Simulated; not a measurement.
Input:

Input:
```yaml
crystal:
  periodic: [false, false, false]
  atoms:
    - {symbol: N, position_ang: [-1.11030711, 0.16665959, -0.15104767]}
    - {symbol: C, position_ang: [0.45712151, 0.32590879, -0.04544197]}
    - {symbol: O, position_ang: [1.08125206, -0.60514346, 0.26790685]}
    - {symbol: H, position_ang: [-1.35273715, -0.80107113, 0.08990419]}
    - {symbol: H, position_ang: [-1.59255276, 0.80418571, 0.49305279]}
    - {symbol: H, position_ang: [0.76560723, 1.34681413, -0.29461894]}
    - {symbol: H, position_ang: [-1.44091304, 0.36914904, -1.10160728]}
basis:
  gaussian:
    orbitals: def2-TZVPD
hamiltonian:
  xc: {name: PBE0}
total_charge: 2
magnetization: {spin_polarized: true, initial_magnetization: 1}
```

### Question
What final total energy does it print?

### Answer
-169.41561 Eh (PBE0/def2-TZVPD). The basis has 150 functions.

This state (charge 2, doublet) is run at the relaxed geometry of the species with charge 1 and multiplicity 1.
